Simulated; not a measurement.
Reaction (SMILES): CC[O][GeH3] → [GeH2-][O]CC + H+

Wanted: gas-phase deprotonation energy (electronic), in kcal/mol. Conventions: dispersion terms only where a functional's name holds one; spin-orbit terms left out; non-relativistic. Ab initio and DFT rows: single points at B3LYP-D3(BJ) geometries. Anions need diffuse functions, which STO-3G, LANL2DZ, def2-SVP, cc-pVDZ and Pople sets without + lack.

```
species       coefficient  E at HF/3-21G, Eh  E at wB97X-V/def2-TZVPD, Eh
------------  -----------  --------------------------  ------------------------------------
CC[O][GeH3]            -1                 -2219.76235                           -2233.07984
CC[O][GeH2-]           +1                 -2219.16524                           -2232.49941
H+                     +1                     0.00000                               0.00000
```

 1 Eh = 627.5095 kcal/mol.

Problem. Work the quantity out at each level.

Solution. 
- HF/3-21G: the sum of coefficient times E is 0.59711 Eh, or 374.69 kcal/mol. Result: 374.7 kcal/mol.
- wB97X-V/def2-TZVPD: the sum of coefficient times E is 0.58043 Eh, or 364.23 kcal/mol. Result: 364.2 kcal/mol.
